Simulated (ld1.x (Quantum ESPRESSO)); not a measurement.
## Pseudopotential generation for bromine (Br): TM, LDA (PZ), scalar-relativistic.

ld1.x (Quantum ESPRESSO) 7.5 was run on this input:

```
&input
   title='Br', zed=35., rel=1, dft='PZ', iswitch=3,
   config='[Ar] 3d10 4s2 4p5',
   nld=2, rlderiv=1.55, eminld=-3.0, emaxld=5.0, deld=0.02
 /
 &inputp
   pseudotype=2, tm=.true., lloc=-1, rcloc=1.30,
   nlcc=.false.,
   file_pseudopw='Br.UPF', file_wfcaegen='ae.wfc', file_wfcncgen='nc.wfc', file_beta='beta', file_chi='chi'
 /
2
4S  1  0   2.00   0.00  1.40  1.40  0.0
4P  2  1   5.00   0.00  1.40  1.40  0.0
 &test
   configts(1)='4s2 4p5'
 /
```

Command:

```bash
ld1.x < Br.in > Br.out
```

Output (shortened: banner, matrices, multipoles, cross overlaps and the repeated all-electron block are left out):

```
Program LD1 v.7.5
     --------------------------- All-electron run ----------------------------

     Br
     scalar relativistic calculation

     atomic number is 35.00
     dft =PZ   lsd =0 sic =0 latt =0  beta=0.20 tr2=1.0E-14
     Exchange-correlation= PZ
                           (   1   1   0   0   0   0   0)
     mesh =1213 r(mesh) =  98.95369 a.u. xmin = -7.00 dx = 0.01250
     1 Ry =  13.60569312 eV, c = 137.03599908

     n l     nl                  e(Ry)          e(Ha)          e(eV)
     1 0     1S 1( 2.00)      -977.2341      -488.6170    -13295.9467
     2 0     2S 1( 2.00)      -127.1934       -63.5967     -1730.5538
     2 1     2P 1( 6.00)      -112.2959       -56.1479     -1527.8629
     3 0     3S 1( 2.00)       -17.4337        -8.7168      -237.1972
     3 1     3P 1( 6.00)       -12.7307        -6.3654      -173.2106
     3 2     3D 1(10.00)        -4.9245        -2.4622       -67.0010
     4 0     4S 1( 2.00)        -1.4936        -0.7468       -20.3216
     4 1     4P 1( 5.00)        -0.5885        -0.2943        -8.0071

     final scf error:  6.0E-15 reached in  28 iterations

     Etot =   -5206.226989 Ry,   -2603.113494 Ha,  -70834.326738 eV

     Ekin =    5317.054446 Ry,    2658.527223 Ha,   72342.211109 eV
     Encl =  -12560.638682 Ry,   -6280.319341 Ha, -170896.195341 eV
     Eh   =    2214.838554 Ry,    1107.419277 Ha,   30134.413688 eV
     Exc  =    -177.481307 Ry,     -88.740653 Ha,   -2414.756194 eV

     normalization and overlap integrals

     s(1S/1S) =  1.000000  <r> =   0.0428  <r2> =    0.0025  r(max) =   0.0279
     s(2S/2S) =  1.000000  <r> =   0.1898  <r2> =    0.0425  r(max) =   0.1604
     s(2P/2P) =  1.000000  <r> =   0.1656  <r2> =    0.0336  r(max) =   0.1280
     s(3S/3S) =  1.000000  <r> =   0.5526  <r2> =    0.3514  r(max) =   0.4817
     s(3P/3P) =  1.000000  <r> =   0.5649  <r2> =    0.3741  r(max) =   0.4817
     s(3D/3D) =  1.000000  <r> =   0.5909  <r2> =    0.4336  r(max) =   0.4305
     s(4S/4S) =  1.000000  <r> =   1.6700  <r2> =    3.2062  r(max) =   1.4115
     s(4P/4P) =  1.000000  <r> =   2.1030  <r2> =    5.2253  r(max) =   1.6606

     ------------------------ End of All-electron run ------------------------

     --------------------- Generating NC pseudopotential ---------------------

      Generating local potential from pseudized AE potential:
      Matching radius rcloc =   1.3000

      Local pseudo, rcloc= 1.310 Estimated cut-off energy=    14.38 Ry

      Wfc   4S  rcut= 1.411  Using Troullier-Martins method

      Wfc   4P  rcut= 1.411  Using Troullier-Martins method

     ------------------- End of pseudopotential generation -------------------

     Computing logarithmic derivative in   1.55026
     Computing logarithmic derivative in   1.55026
     Computing the partial wave expansion
     R is outside the sphere for l=    0 j= 0.00
     R is outside the sphere for l=    1 j= 0.00

     ---------------------- Testing the pseudopotential ----------------------

     Br
     scalar relativistic calculation

     atomic number is 35.00   valence charge is  7.00
     dft =PZ   lsd =0 sic =0 latt =0  beta=0.20 tr2=1.0E-14
     mesh =1213 r(mesh) =  98.95369 xmin = -7.00 dx = 0.01250

     n l     nl             e AE (Ry)        e PS (Ry)    De AE-PS (Ry)
     1 0     4S   1( 2.00)       -1.49361       -1.49362        0.00001
     2 1     4P   1( 5.00)       -0.58851       -0.58851       -0.00000

     eps = 2.0E-16  iter =  4

     Etot =   -5206.226989 Ry,   -2603.113494 Ha,  -70834.326738 eV
     Etotps =   -26.829404 Ry,     -13.414702 Ha,    -365.032632 eV

     Ekin =       8.538271 Ry,       4.269136 Ha,     116.169096 eV
     Encl =     -58.646124 Ry,     -29.323062 Ha,    -797.921167 eV
     Ehrt =      22.405870 Ry,      11.202935 Ha,     304.847396 eV
     Ecxc =      -4.925465 Ry,      -2.462732 Ha,     -67.014365 eV
     Epseu=       5.798044 Ry,       2.899022 Ha,      78.886408 eV

     ---------------------- End of pseudopotential test ----------------------
```

Generation and configuration tests took about 2.1 s on one core of a shared server CPU.
